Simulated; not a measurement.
Starting geometry of a relaxation: TiH(OH)3, start shape: seesaw, trans H/O.

```xyz
8

Ti    -0.4212    -0.5393     0.3812
H     -0.4212    -0.5393     2.3131
O     -0.4212    -0.5393    -1.9047
H      0.4579    -0.5393    -2.3146
O      1.8647    -0.5393     0.3812
H      2.2746    -0.5393     1.2603
O     -1.5642     1.4404     0.3812
H     -1.7692     1.7954    -0.4979
```
Charge 0, spin multiplicity 1.

Question: Describe the outcome of relaxing it with PBE0/def2-TZVP, restricted.

Answer: After 15 energy evaluations the energy has fallen by 6.76 eV and the intended bonds are there, in a shape that is four-coordinate with largest angles of 114° and 114°. The end point (C3): minimum.

Final geometry:
```xyz
8

Ti    -0.1118    -0.1489     0.1357
H     -0.9325    -1.2417     1.1327
O     -0.3997    -0.7650    -1.5151
H      0.0876    -1.2575    -2.1756
O      1.5869    -0.2597     0.6741
H      2.1877     0.2561     1.2120
O     -0.8889     1.4215     0.4786
H     -1.5291     1.9952     0.0575
```

Bonds are judged by distance (1.2 times the sum of covalent radii, 1.32 for bridging hydrogen, 1.5 where pieces are held stiffly; atoms across a flat four-ring of two O, N, S or halogen bridges, and doubly bridged s-block atoms, are not joined).
